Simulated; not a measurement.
Reactions of CH7FSiSn (`[CH3][SnH]([F])[SiH3]`).

Calculated with an electronic-structure code (gas phase, PBE0-D4/def2-TZVP geometries, no zero-point term in ΔE). CCSD(T)/CBS adds triple-zeta CCSD(T) − MP2 to the extrapolated MP2 energy (def2 sets, frozen cores). This one scheme is used for every species, atoms too. DFT in def2-TZVPP. Open shells (•) are unrestricted, without spin–orbit coupling. Spin–orbit coupling would lower the free atoms: a little for F. Elements past krypton have def2 core potentials. For Sc, Sn outer-core shells are correlated without core-valence functions, so the limit isn't a true one: a few kJ/mol of doubt a bond, and 10 to 20 or more in all where bonds break to atoms. Scalar relativity is left out up to krypton. Each species was taken in one conformer, which may not be the lowest.

| reaction | PBE-D4 (eV) | ωB97M-V (eV) | MP2/CBS(def2) (eV) | r2SCAN-D4 (eV) | CCSD(T)/CBS(def2) (eV) |
| --- | --- | --- | --- | --- | --- |
| `[CH3][SnH]([F])[SiH3]` + `CCO` → `CC[O][SnH]([CH3])[F]` + SiH₄ | 0.06 | -0.07 | -0.13 | -0.05 | -0.10 |
| `[CH3][SnH]([F])[SiH3]` + BH₃ → `[BH2][SnH]([CH3])[SiH3]` + H–F | 0.63 | 0.76 | 0.65 | 0.75 | 0.66 |
| `[CH3][SnH]([F])[SiH3]` + `CC(C)(C)N` → `[CH3][SnH]([F])[NH]C(C)(C)C` + SiH₄ | 0.36 | 0.23 | 0.12 | 0.29 | 0.17 |
| `[CH3][SnH]([F])[SiH3]` + `CNC` → `CN(C)[SiH3]` + `[CH3][SnH2][F]` | -0.02 | -0.20 | -0.18 | -0.12 | -0.14 |
| `[CH3][SnH]([F])[SiH3]` + CH₃SH → `C[S][SnH]([CH3])[F]` + SiH₄ | -0.36 | -0.43 | -0.52 | -0.42 | -0.46 |
| `[CH3][SnH]([F])[SiH3]` → `[CH3]`• + `[F][SnH][SiH3]`• | 3.00 | 3.11 | 3.38 | 2.82 | 3.23 |
| `[CH3][SnH]([F])[SiH3]` → `[CH3][Sn][F]` + SiH₄ | 0.43 | 0.43 | 0.45 | 0.50 | 0.48 |
| `[CH3][SnH]([F])[SiH3]` → F• + `[CH3][SnH][SiH3]`• | 5.26 | 5.15 | 5.62 | 5.09 | 5.32 |
| `[CH3][SnH]([F])[SiH3]` + `[NH2][Sc]([OH])[OH]` → `[NH2][Sc]([OH])[O][SiH3]` + `[CH3][SnH2][F]` | -0.65 | -0.88 | -0.88 | -0.84 | -0.87 |
| `[CH3][SnH]([F])[SiH3]` + H₂ → `[CH3][SnH2][SiH3]` + H–F | 0.48 | 0.46 | 0.48 | 0.55 | 0.45 |

Largest T1 diagnostic: 0.016, for `[F][SnH][SiH3]`•.

Wall times of runs on species here (2 to 22 atoms): PBE-D4/def2-TZVPP single point (22 runs), 0.1 to 6.5 s each on 2 to 6 threads, plus one NVIDIA H100 GPU for 4 of the runs; PBE0-D4/def2-TZVP vibrational analysis (19 runs), 0.15 s to 5.1 min each on 2 to 4 threads, plus one NVIDIA H100 GPU for 2 of the runs. They ran on various AMD EPYC, Arm Neoverse and Intel Xeon processors (where recorded). Some hosts and some GPUs were shared, and the program was a development build.
